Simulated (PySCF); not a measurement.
Cu(NH3)(vinyl), C2H6CuN (singlet state).
Geometry (PBE0-D3(BJ)/def2-SVP, Å), atoms numbered from 1 in this order:
```xyz
10
C2H6CuN angstrom
Cu    -0.0712   -0.3383    0.3954
N     -0.0748   -0.3368    2.3715
H     -0.4046   -1.2223    2.7588
H     -0.6760    0.3956    2.7512
H      0.8610   -0.1777    2.7481
C     -0.0653   -0.3194   -1.4875
C      0.2064    0.7414   -2.2654
H     -0.3053   -1.2405   -2.0470
H      0.4625    1.7277   -1.8556
H      0.1919    0.6936   -3.3652
```

The closed-shell ground state was solved at several levels (PySCF, density fitting, gas phase, non-relativistic).

```json
{"level": "PBE/pcJ-1 (pcSseg-1 on Cu)", "basis functions": "186", "HOMO (eV)": "-4.33", "LUMO (eV)": "-0.94", "gap (eV)": "3.39", "dipole (D)": "6.94"}
{"level": "PBE/pcSseg-1 (pcSseg-2 on Cu)", "basis functions": "154", "HOMO (eV)": "-4.43", "LUMO (eV)": "-0.94", "gap (eV)": "3.49", "dipole (D)": "6.81"}
{"level": "PBE0/def2-SVPD", "basis functions": "142", "HOMO (eV)": "-5.53", "LUMO (eV)": "-0.70", "gap (eV)": "4.83", "dipole (D)": "7.09"}
{"level": "B3LYP/pcSseg-1 (pcSseg-2 on Cu)", "basis functions": "154", "HOMO (eV)": "-5.39", "LUMO (eV)": "-0.45", "gap (eV)": "4.94", "dipole (D)": "7.06"}
```

**Question.** Estimate the row for PBE0/pcSseg-1 (pcSseg-2 on Cu), a basis of 154 functions; the other rows only guide the guess.

**Answer.** HOMO -5.53 eV, LUMO -0.08 eV, gap 5.45 eV, dipole 7.17 D.

**Question.** Over all these levels, which gives the widest orbital gap and which the narrowest?

**Answer.** PBE0/pcSseg-1 (pcSseg-2 on Cu) (global hybrid, 25 % exact exchange) has the widest, 5.45 eV, and PBE/pcJ-1 (pcSseg-1 on Cu) (GGA) the narrowest, 3.39 eV. Functional and basis both differ between the two, so the spread mixes both effects.

**Question.** In the pcSseg-1 (pcSseg-2 on Cu) basis, how does the gap go with the fixed share of exact exchange?

**Answer.** PBE (0 %) 3.49 eV; B3LYP (20 %) 4.94 eV; PBE0 (25 %) 5.45 eV. Each rise in the share widens the gap here.

**Question.** How far do the dipole and the HOMO energy spread over the levels?

**Answer.** The dipole runs from 6.81 to 7.17 D (mean 7.01 D) and the HOMO from -5.53 to -4.33 eV.

Wall time of the runs with 10 atoms in the input: B3LYP/pcSseg-1 Cu:pcSseg-2 NMR shielding, 35 s; TDDFT PBE0/def2-SVPD, 53 s; PBE0/pcSseg-1 Cu:pcSseg-2 NMR shielding, 59 s; PBE/pcJ-1 Cu:pcSseg-1 indirect spin-spin coupling, 60 s; PBE/pcSseg-1 Cu:pcSseg-2 NMR shielding, 63 s. They ran on one thread of Intel Xeon at 2.5 GHz. Each time covers all that its run computed. The hosts were shared with other jobs, which can slow a run.
